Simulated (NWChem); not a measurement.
The numbers come from NWChem runs, not from measurements. System: C$_{2}$H$_{5}$S, charge 0, spin multiplicity 2, at a geometry optimised with UPBE/def2-SVP. The structure started from a generated list of species. Its SCF solution wasn't tested for a lower state. Level: UHF/def2-TZVP.

Input file:

```
start mol
memory heap 200 mb stack 900 mb global 1100 mb
geometry units angstroms nocenter noautoz noautosym
  C     -1.580551     0.529626     0.345927
  C     -0.517775    -0.462035     0.566126
  S      1.007142    -0.090329    -0.487377
  H     -1.646821     1.429238     0.977977
  H     -2.169476     0.512211    -0.583903
  H     -0.796354    -1.477509     0.216503
  H     -0.190370    -0.536058     1.621378
  H      1.278702     1.111833     0.093756
end
basis spherical
  * library def2-tzvp
end
scf
  uhf
  nopen 1
  maxiter 100
  thresh 1e-7
  semidirect memsize 60000000 filesize 0
  # guess.movecs holds the orbitals of an unrestricted PBE0 run
  vectors input guess.movecs output mol.movecs
end
task scf energy
```

NWChem printed:

```
             Northwest Computational Chemistry Package (NWChem) 7.3.0
             --------------------------------------------------------

                                NWChem Input Module
                                -------------------

 Scaling coordinates for geometry "geometry" by  1.889725989
 (inverse scale =  0.529177249)

                             Geometry "geometry" -> ""
                             -------------------------

 Output coordinates in angstroms (scale by  1.889725989 to convert to a.u.)

  No.       Tag          Charge          X              Y              Z
 ---- ---------------- ---------- -------------- -------------- --------------
    1 C                    6.0000    -1.58055100     0.52962600     0.34592700
    2 C                    6.0000    -0.51777500    -0.46203500     0.56612600
    3 S                   16.0000     1.00714200    -0.09032900    -0.48737700
    4 H                    1.0000    -1.64682100     1.42923800     0.97797700
    5 H                    1.0000    -2.16947600     0.51221100    -0.58390300
    6 H                    1.0000    -0.79635400    -1.47750900     0.21650300
    7 H                    1.0000    -0.19037000    -0.53605800     1.62137800
    8 H                    1.0000     1.27870200     1.11183300     0.09375600

 Effective nuclear repulsion energy (a.u.)      98.0322458578

            Nuclear Dipole moment (a.u.)
            ----------------------------
        X                 Y               Z
 ---------------- ---------------- ----------------
    -0.0000056692    -0.0000056692    -0.0000056692


 Summary of "ao basis" -> "" (spherical)
 ------------------------------------------------------------------------------
       Tag                 Description            Shells   Functions and Types
 ---------------- ------------------------------  ------  ---------------------
 *                         def2-tzvp                  on all atoms

 Summary of "ao basis" -> "ao basis" (spherical)
 ------------------------------------------------------------------------------
       Tag                 Description            Shells   Functions and Types
 ---------------- ------------------------------  ------  ---------------------
 C                         def2-tzvp                11       31   5s3p2d1f
 S                         def2-tzvp                13       37   5s5p2d1f
 H                         def2-tzvp                 4        6   3s1p

                                 NWChem SCF Module
                                 -----------------

  ao basis        = "ao basis"
  functions       =   129
  atoms           =     8
  alpha electrons =    17
  beta  electrons =    16
  charge          =   0.00
  wavefunction    = UHF
  use symmetry    = F
  symmetry adapt  = F

 Summary of "ao basis" -> "ao basis" (spherical)
 ------------------------------------------------------------------------------
       Tag                 Description            Shells   Functions and Types
 ---------------- ------------------------------  ------  ---------------------
 C                         def2-tzvp                11       31   5s3p2d1f
 S                         def2-tzvp                13       37   5s5p2d1f
 H                         def2-tzvp                 4        6   3s1p

 Forming initial guess at       0.1s

 Starting SCF solution at       0.1s

 ----------------------------------------------
         Quadratically convergent UHF

 Convergence threshold     :          1.000E-07
[...]
  ----- ------------  ---------------      ----- ------------  ---------------
    79      0.355654  3 S  pz                82      0.285605  3 S  pz
    77      0.280694  3 S  px                78     -0.234930  3 S  py
    80      0.225656  3 S  px                81     -0.188998  3 S  py
    76      0.163556  3 S  pz

 Vector   17  Occ=0.000000D+00  E= 9.654582D-02
              MO Center= -1.0D+00,  3.4D-01,  2.8D-01, r^2= 4.4D+00
   Bfn.  Coefficient  Atom+Function         Bfn.  Coefficient  Atom+Function
  ----- ------------  ---------------      ----- ------------  ---------------
    67      0.630207  3 S  s                 12     -0.480551  1 C  px
    80     -0.440549  3 S  px                14      0.358683  1 C  pz
   126     -0.299638  8 H  s                 82      0.287216  3 S  pz
    43     -0.252028  2 C  px                13     -0.236906  1 C  py
    36     -0.186399  2 C  s                 77     -0.179768  3 S  px

 Vector   18  Occ=0.000000D+00  E= 1.292593D-01
              MO Center=  2.2D-01, -1.9D-02,  4.3D-01, r^2= 6.5D+00
   Bfn.  Coefficient  Atom+Function         Bfn.  Coefficient  Atom+Function
  ----- ------------  ---------------      ----- ------------  ---------------
    36      4.160556  2 C  s                114     -1.546316  6 H  s
   120     -1.495003  7 H  s                126     -1.211520  8 H  s
    81      0.810787  3 S  py               102     -0.768936  4 H  s
    13      0.724793  1 C  py                80      0.592027  3 S  px
    12     -0.466932  1 C  px               108     -0.428301  5 H  s

 Vector   19  Occ=0.000000D+00  E= 1.786789D-01
              MO Center= -3.1D-01,  6.2D-03,  3.9D-01, r^2= 8.2D+00
   Bfn.  Coefficient  Atom+Function         Bfn.  Coefficient  Atom+Function
  ----- ------------  ---------------      ----- ------------  ---------------
    36      4.381257  2 C  s                  5     -3.142497  1 C  s
   114     -2.037073  6 H  s                102      1.358282  4 H  s
    67     -1.251395  3 S  s                126      1.006189  8 H  s
   120     -0.841735  7 H  s                 12     -0.815002  1 C  px
    82     -0.467639  3 S  pz                45     -0.461516  2 C  pz

 center of mass
 --------------
 x =   0.10743462 y =  -0.03187359 z =  -0.07105013

 moments of inertia (a.u.)
 ------------------
         103.679718725057          38.550047951641          94.106104485893
          38.550047951641         328.650548690203          -1.580380129358
          94.106104485893          -1.580380129358         312.318779317480

  Mulliken analysis of the total density
  --------------------------------------

    Atom       Charge   Shell Charges
 -----------   ------   -------------------------------------------------------
    1 C    6     6.28   0.85  1.12  0.49  0.67  0.15  1.20  1.32  0.41  0.02  0.04  0.01
    2 C    6     6.12   0.85  1.12  0.47  0.71 -0.03  1.20  1.41  0.27  0.02  0.09  0.01
    3 S   16    16.23   2.01  0.49  1.48  1.04  0.82  4.18  1.69  0.88  2.32  1.21  0.04  0.08  0.01
    4 H    1     0.87   0.26  0.49  0.10  0.02
    5 H    1     0.87   0.26  0.49  0.10  0.02
    6 H    1     0.88   0.26  0.49  0.11  0.02
    7 H    1     0.88   0.26  0.49  0.10  0.02
    8 H    1     0.87   0.23  0.50  0.12  0.02

  Mulliken analysis of the alpha density
  --------------------------------------

    Atom       Charge   Shell Charges
 -----------   ------   -------------------------------------------------------
    1 C    6     3.74   0.43  0.56  0.26  0.36  0.10  0.79  0.91  0.31  0.01  0.02  0.00
    2 C    6     2.96   0.43  0.56  0.23  0.34 -0.02  0.57  0.66  0.11  0.01  0.06  0.00
    3 S   16     8.19   1.00  0.24  0.74  0.53  0.41  2.09  0.84  0.45  1.20  0.61  0.02  0.04  0.00
    4 H    1     0.39   0.12  0.22  0.04  0.01
    5 H    1     0.39   0.12  0.22  0.04  0.01
    6 H    1     0.45   0.13  0.25  0.06  0.01
    7 H    1     0.44   0.13  0.25  0.05  0.01
    8 H    1     0.44   0.11  0.25  0.06  0.01

   Mulliken analysis of the beta density
   -------------------------------------

    Atom       Charge   Shell Charges
 -----------   ------   -------------------------------------------------------
    1 C    6     2.54   0.43  0.56  0.23  0.31  0.05  0.41  0.41  0.11  0.01  0.02  0.00
    2 C    6     3.16   0.43  0.56  0.24  0.37 -0.01  0.63  0.75  0.15  0.01  0.04  0.00
    3 S   16     8.04   1.00  0.24  0.74  0.52  0.41  2.09  0.85  0.42  1.11  0.59  0.02  0.04  0.01
    4 H    1     0.48   0.14  0.27  0.06  0.01
    5 H    1     0.48   0.14  0.27  0.06  0.01
    6 H    1     0.43   0.13  0.24  0.05  0.01
    7 H    1     0.43   0.13  0.24  0.05  0.01
    8 H    1     0.44   0.12  0.25  0.06  0.01

   Mulliken analysis of the spin density
   -------------------------------------

    Atom       Charge   Shell Charges
 -----------   ------   -------------------------------------------------------
    1 C    6     1.20   0.00 -0.00  0.04  0.05  0.05  0.37  0.50  0.20 -0.00  0.00 -0.00
    2 C    6    -0.21  -0.00  0.00 -0.01 -0.03 -0.01 -0.06 -0.09 -0.04  0.00  0.02  0.00
    3 S   16     0.14   0.00  0.00 -0.00  0.01 -0.00  0.01 -0.00  0.03  0.09  0.02 -0.00 -0.00 -0.00
    4 H    1    -0.09  -0.02 -0.05 -0.02  0.01
    5 H    1    -0.08  -0.01 -0.05 -0.02  0.01
    6 H    1     0.03   0.01  0.01  0.00 -0.00
    7 H    1     0.01   0.00  0.01  0.00 -0.00
    8 H    1    -0.00  -0.00 -0.00  0.00  0.00

       Multipole analysis of the density wrt the origin
       ------------------------------------------------

     L   x y z        total         alpha         beta         nuclear
     -   - - -        -----         -----         ----         -------
     0   0 0 0     -0.000000    -17.000000    -16.000000     33.000000

     1   1 0 0     -0.407585      1.101171     -1.508750     -0.000006
     1   0 1 0      0.169743     -0.332019      0.501768     -0.000006
     1   0 0 1      0.438738     -0.060273      0.499017     -0.000006

     2   2 0 0    -21.522591    -92.460399    -81.014190    151.951998
     2   1 1 0      1.251572     12.065834      9.924217    -20.738479
     2   1 0 1      0.825365     26.318200     23.066465    -48.559300
     2   0 2 0    -19.007594    -26.654051    -24.871921     32.518378
     2   0 1 1      0.695325     -0.198912      0.008172      0.886065
     2   0 0 2    -20.729364    -29.773281    -28.178994     37.222912

 Task  times  cpu:       14.8s     wall:       14.8s

 Total times  cpu:       14.9s     wall:       14.9s
```
